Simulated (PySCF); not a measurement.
C8H8N2S, SMILES c1cc(-c2scnc2)n(c1)C. Atoms are numbered in the order given.

```xyz
19

C     -1.5447     1.8999    -0.0301
N     -1.7404     0.4651    -0.0835
C     -2.9643    -0.1465    -0.2031
C     -2.7813    -1.5181    -0.1907
C     -1.3884    -1.7488    -0.0612
C     -0.7557    -0.5081     0.0048
C      0.6622    -0.2439     0.1729
C      1.5643    -0.9987     0.8993
N      2.8734    -0.6099     0.8412
C      3.0206     0.4383     0.0894
S      1.5479     1.0351    -0.6360
H     -0.8581     2.1676     0.7857
H     -2.5130     2.3830     0.1559
H     -1.1332     2.2935    -0.9738
H     -3.8718     0.4475    -0.2869
H     -3.5650    -2.2677    -0.2748
H     -0.8768    -2.7084    -0.0407
H      1.2749    -1.8559     1.5089
H      3.9703     0.9474    -0.0896
```
Charge 0, spin multiplicity 1.

Coordinates come from a B3LYP-D3(BJ)/def2-SVP optimisation. This is a generated structure with no PubChem entry under its InChIKey; it may be hypothetical. Other conformers were not sampled.

Vertical ionisation energy (IE) and electron affinity (EA) in eV. Rows of orbital energies are one-electron estimates. Where ΔSCF, EOM or ADC give a negative EA the extra electron is unbound and the value depends on the basis.

| level | IE | EA |
|---|---|---|
| −ε(HOMO), −ε(LUMO), CAM-B3LYP/def2-SVP (PySCF) | ___ | ___ |
| −ε(HOMO), −ε(LUMO), PBE/def2-SVP (PySCF) | 4.92 | 1.77 |

### Question
What belongs in the gaps? (The exact figures need the calculation; the answer reports its results.)

### Answer

- −ε(HOMO), −ε(LUMO), CAM-B3LYP/def2-SVP (PySCF), IE: 6.96
- −ε(HOMO), −ε(LUMO), CAM-B3LYP/def2-SVP (PySCF), EA: -0.12
